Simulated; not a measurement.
Mt, 109 electrons, occupied as [Rn] 5f14 6d7 7s2 (a chosen configuration; the ground configuration is not known). Method: Dirac Kohn-Sham, HCTH/407, spin-unpolarised, spherical densities, finite nucleus; open shells fill j = l - 1/2 first; Fermi nuclear charge, rms radius 6.02 fm (estimated from 0.836 A^(1/3) + 0.57 fm); computed with a radial shooting solver on a logarithmic mesh with Libxc functionals.

Spin-orbit splittings of the eigenvalues, e(l+1/2) - e(l-1/2), with zeta = 2 splitting/(2l+1) and mean radii in bohr:

shell	occ.	splitting (eV)	zeta (eV)	<r> j=l-1/2	<r> j=l+1/2
2p	6	9293	6195	0.03320	0.04604
3p	6	2233	1489	0.1038	0.1267
3d	10	395.5	158.2	0.1081	0.1144
4p	6	629.8	419.8	0.2362	0.2784
4d	10	104.9	41.94	0.2701	0.2815
4f	14	30.53	8.724	0.2611	0.2665
5p	6	176.4	117.6	0.4879	0.5725
5d	10	25.40	10.16	0.6098	0.6361
5f	14	4.966	1.419	0.7648	0.7842
6p	6	33.70	22.47	1.079	1.326
6d	7	2.232	0.8927	1.882	2.073

Time and hardware: the run behind this took 0.2 s of wall time on one thread of Arm Neoverse V2. The host was shared with other jobs.
